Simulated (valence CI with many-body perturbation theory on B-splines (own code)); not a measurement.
**Rf³⁹⁺: what the settings do**

Computed by configuration interaction combined with many-body perturbation theory (CI+MBPT): five valence electrons over a frozen Dirac-Fock core [Kr] 4d10 4f14, radial functions for each j: 6 s, 6 p, 5 d, 3 f, 1 g, with the one-electron correlation potential Σ1 (screened to all orders), the two-electron term Σ2, the three-electron term Σ3, Breit, model QED; selected single and double excitations, second order for the rest, scaled by the run's own slope (own B-spline code, finite nucleus).

The last digits are not significant, and no measured levels were compared; by estimate large intervals hold to a few tenths of a per cent, small ones and those within an open d or f shell to about a per cent. The list stops below the first excitations out of the core. The start configuration was taken from a lighter ion of the sequence.

The reference run has the lowest level (5s^2 5p1/2^2 5p3/2) J=3/2 and an ionisation energy of 1458.00 eV. Its largest variational space holds 10000 state functions.

Levels are named by their leading jj configuration (3d3/2^4 stands for four electrons in 3d with j = 3/2), which in mixed levels can hold well under half, so a name can repeat and another be missing.

Reference levels: (5s^2 5p1/2^2 5d3/2) J=3/2 1153700, (5s^2 5p1/2 5p3/2^2) J=3/2 1256380, (5s^2 5p1/2 5p3/2^2) J=5/2 1288740, (5s^2 5p1/2 5p3/2^2) J=1/2 1331960, (5s^2 5p1/2^2 5d5/2) J=5/2 1423230, (5s 5p1/2^2 5p3/2^2) J=5/2 2014030, (5s 5p1/2^2 5p3/2^2) J=1/2 2107190, (5s 5p1/2^2 5p3/2^2) J=3/2 2114710 cm⁻¹.

Question: Rank these changes by the mean size of the shift of these levels, smallest first.
A. logarithmic knot step 0.27 → 0.8
B. cutoff of virtual states (hartree) 21632 → 12960
C. highest l in the core sums 6 → 4
D. natural orbitals for correlation on → off

Answer: B (11 cm⁻¹), D (84 cm⁻¹), C (2200 cm⁻¹), A (14000 cm⁻¹).

Cost: 5 timed runs behind this took 42 to 68 s of wall time each (median 65 s), on one thread of Arm Neoverse V2. The hosts were shared, so the times are rough.
